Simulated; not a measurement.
Series [CuL2]+: r2SCAN-D4/def2-TZVP single points on relaxed structures, gas phase. Names give formal oxidation states. The structures are stationary points that may keep the symmetry of their start. Remarks come from the PBE and PBE0 runs and from stability tests at other levels; not every state was tested. HOMO above LUMO (over both spins in singlets and doublets, within one spin in higher multiplets; at PBE or PBE0), or a gap under 0.15 eV within one spin, warns that the state may not be the lowest or that an electron is smeared out.

```tsv
species	atoms	state	geometry	HOMO (eV)	LUMO (eV)	gap (eV)	vertical IE (eV)	vertical EA (eV)	vertical triplet (eV)	point group (within 0.1 Å)	remarks
[Cu(N2)2]+ (CuN4⁺)	5	singlet	PBE-D4/def2-SVP	-13.09	-8.59	4.50	17.19	5.81	5.11	D∞h	gap within one spin near zero at PBE or PBE0 (neutral doublet)
[Cu(H2O)2]+ (CuO2H4⁺)	7	singlet	PBE0-D4/def2-TZVP	-10.75	-6.39	4.36	15.23	4.18	4.08	–	–
[Cu(NH3)2]+ (CuN2H6⁺)	9	singlet	PBE0-D4/def2-TZVP	-10.35	-5.26	5.10	14.40	3.43	4.77	–	–
[Cu(PH3)2]+ (CuP2H6⁺)	9	singlet	PBE-D4/def2-SVP	-11.05	-5.97	5.08	14.56	3.82	4.92	D3	gap within one spin near zero at PBE or PBE0 (neutral doublet)
```

**Question.** Estimate the rows for [Cu(CO)2]+ (CuC2O2⁺) (singlet, B3LYP-D4/def2-SVP geometry); [Cu(C2H2)2]+ (C4H4Cu⁺) (singlet, B3LYP-D4/def2-SVP geometry).

**Answer.** 
```csv
species,atoms,state,geometry,HOMO (eV),LUMO (eV),gap (eV),vertical IE (eV),vertical EA (eV),vertical triplet (eV),point group (within 0.1 Å),remarks
[Cu(CO)2]+ (CuC2O2⁺),5,singlet,B3LYP-D4/def2-SVP,-13.04,-8.73,4.30,17.06,6.04,4.57,D∞h,–
[Cu(C2H2)2]+ (C4H4Cu⁺),9,singlet,B3LYP-D4/def2-SVP,-12.02,-6.89,5.13,15.44,4.35,4.90,D2d,"gap within one spin near zero at PBE or PBE0 (+2 doublet), gap within one spin near zero at PBE or PBE0 (neutral doublet), gap within one spin near zero at PBE or PBE0 (triplet)"
```

The gap (eV) runs from 4.30 ([Cu(CO)2]+) to 5.13 ([Cu(C2H2)2]+). The vertical IE (eV) runs from 14.40 ([Cu(NH3)2]+) to 17.19 ([Cu(N2)2]+). The vertical EA (eV) runs from 3.43 ([Cu(NH3)2]+) to 6.04 ([Cu(CO)2]+). The vertical triplet (eV) runs from 4.08 ([Cu(H2O)2]+) to 5.11 ([Cu(N2)2]+).

Wall-clock times, where recorded: PBE0-D4/def2-TZVP single point (6 runs, 5 to 9 atoms), 1.4 to 3.7 s each on 2 to 4 threads; PBE-D4/def2-SVP relaxation (2 runs, 5 to 9 atoms), 4.9 to 6.5 s each on 2 to 4 threads; B3LYP-D4/def2-SVP relaxation (2 runs, 5 to 9 atoms), 5.5 to 8.5 s each on 4 threads; r2SCAN-D4/def2-TZVP single point (24 runs, 5 to 9 atoms), 1.7 to 64 s each on 2 to 4 threads; PBE0-D4/def2-TZVP relaxation (2 runs, 7 to 9 atoms), 6 to 18 s each on 2 to 4 threads. They ran on various Arm Neoverse and Intel Xeon processors. Each time covers all that its run computed. The hosts were shared, and the program was a development build.
